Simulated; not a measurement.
Results of a calculation; reference values are marked as such.
These are the eigenvalues of the occupied orbitals of an atom or ion with whole-number occupations (hartree). Code: a radial shooting solver on a logarithmic mesh with Libxc functionals. Model: scalar-relativistic Kohn-Sham, BLYP, spin-polarised, spherical densities, point nucleus.

1s up: -3729.475
1s down: -3729.472
2s up: -683.8927
2s down: -683.8915
2p up: -578.1429
2p down: -578.1409
3s up: -170.1882
3s down: -170.1865
3p up: -140.4010
3p down: -140.3992
3d up: -112.3930
3d down: -112.3913
4s up: -42.67121
4s down: -42.66847
4p up: -32.92619
4p down: -32.92330
4d up: -22.39262
4d down: -22.38943
4f up: -10.95751
4f down: -10.95405
5s up: -10.12145
5s down: -10.11392
5p up: -7.23724
5p down: -7.22947
5d up: -4.06428
5d down: -4.05005
6s up: -2.88052
6s down: -2.82324
6p up: -2.16953

Which element is it, and in what charge state? The configuration may be excited. Open shells, if any, are filled with parallel spins first.

Answer. Z = 87, francium, charge +5: Fr5+ in [Hg] 6p2. The list shows which subshells hold electrons but not how many an open one holds; the 1s level, -3729.5 hartree, gives Z - s = 86.4 by -(Z - s)^2/2, which with screening and relativity narrows Z to a few neighbours, and the depths of the outer levels then fix element, charge and occupations together.

Cost: the calculation behind this took 0.42 s on one thread (processor not recorded).
